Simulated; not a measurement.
Total energies of TiCp2Me(OMe) (C₁₂H₁₆OTi) from the program at PBE0-D4/def2-TZVP, gas phase (1 Eh = 27.2114 eV = 2625.5 kJ/mol). The reference geometry is relaxed at r2SCAN-D4/def2-SVP.

```csv
atom,x (Å),y (Å),z (Å)
Ti1,-0.040,-0.114,0.031
C2,2.249,-0.384,-0.652
C3,2.145,0.903,-0.078
C4,1.290,1.683,-0.904
C5,0.868,0.877,-1.983
C6,1.438,-0.410,-1.822
H7,2.839,-1.214,-0.264
H8,2.634,1.241,0.834
H9,0.982,2.711,-0.710
H10,0.169,1.166,-2.769
H11,1.304,-1.253,-2.499
C12,-1.697,-1.575,0.996
C13,-0.552,-1.667,1.825
C14,0.493,-2.259,1.071
C15,-0.008,-2.528,-0.228
C16,-1.359,-2.097,-0.277
H17,-2.642,-1.103,1.259
H18,-0.486,-1.348,2.864
H19,1.501,-2.464,1.431
H20,0.547,-2.989,-1.044
H21,-2.011,-2.123,-1.151
C22,0.073,1.056,1.852
H23,-0.905,0.974,2.355
H24,0.233,2.113,1.581
H25,0.860,0.760,2.565
O26,-1.534,0.797,-0.477
C27,-1.993,2.039,-0.871
H28,-2.056,2.726,-0.004
H29,-3.007,1.961,-1.310
H30,-1.336,2.520,-1.626
```

```
                 state                       geometry  energy (Eh)
      charge 0 singlet                      reference  -1391.04002
      charge 1 doublet                      reference  -1390.75747
     charge -1 doublet                      reference  -1391.04459
     charge -1 doublet  relaxed at r2SCAN-D4/def2-SVP  -1391.05918
free Ti atom (triplet)                              –   -849.14317
 free C atom (triplet)                              –    -37.80537
 free H atom (doublet)                              –     -0.50104
 free O atom (triplet)                              –    -75.01860
```

Single mean-field runs in def2-TZVP are fitted with def2-universal-jkfit.

(1) Work out the vertical ionisation energy to the doublet.

(2) Work out the vertical electron affinity, to the doublet.

(3) Give the fundamental gap IE − EA, the Mulliken electronegativity (IE + EA)/2 and the hardness (IE − EA)/2.

(4) How much does the charge -1 doublet relax, and what is the adiabatic electron affinity?

(5) What is the binding energy per atom against free atoms?

(1) E(charge 1 doublet) − E(charge 0 singlet) = -1390.75747 − (-1391.04002) = 0.28255 Eh = 7.69 eV. For comparison, −ε of the highest occupied level is 6.19 eV at this level, 1.50 eV less.

(2) E(charge 0 singlet) − E(charge -1 doublet) = -1391.04002 − (-1391.04459) = 0.00457 Eh = 0.12 eV. The basis lacks diffuse functions, which makes affinities too small.

(3) From the values in Eh: IE − EA = 0.28255 − 0.00457 = 0.27798 Eh = 7.56 eV; (IE + EA)/2 = 3.91 eV; (IE − EA)/2 = 3.78 eV. The HOMO–LUMO gap of the same run is 5.07 eV, 2.49 eV smaller than the fundamental gap.

(4) Relaxation: -1391.04459 − (-1391.05918) = 0.01459 Eh = 0.40 eV. Adiabatic electron affinity: 0.01916 Eh = 0.52 eV, without zero-point energy. 

(5) Atoms: 1 × (-849.14317) + 12 × (-37.80537) + 16 × (-0.50104) + 1 × (-75.01860) = -1385.84285 Eh. Binding: -1385.84285 − (-1391.04002) = 5.19717 Eh = 141.42 eV, or 4.71 eV for each of 30 atoms (no zero-point energy, no counterpoise term).

The restricted singlet is unstable towards broken spin symmetry in Hartree–Fock (as tested in another run); at PBE0-D4/def2-TZVP this wasn't settled. At PBE0-D4/def2-TZVP the highest occupied level of the charge -1 doublet lies above zero (up to 1.08 eV). Energy differences disagree on whether the electron is bound (positive means bound): 0.12 eV (vertical, to the charge 0 singlet, at PBE0-D4/def2-TZVP), but -0.10 eV at PBE-D4/def2-TZVP. At PBE0-D4/def2-TZVP the highest occupied level of the relaxed charge -1 doublet lies above zero (up to 0.21 eV). By energy differences its removal costs 0.52 eV (each at its own geometry, to the charge 0 singlet, at PBE0-D4/def2-TZVP); self-interaction error and the lack of diffuse functions both raise the level.

Cost: 4 timed runs behind this (PBE0-D4/def2-TZVP single point; inputs of 30 atoms) took 6 to 14 s of wall time each, on one NVIDIA H100 GPU, with 2 threads of AMD EPYC 7R13. Launch command: `dft run in.yaml --threads 2 --pin off --events-out ev --progress --plain --max-ram 32768MiB --backend cuda --devices 0, --max-vram 18GiB`. The hosts and some GPUs were shared, and the program was a development build.
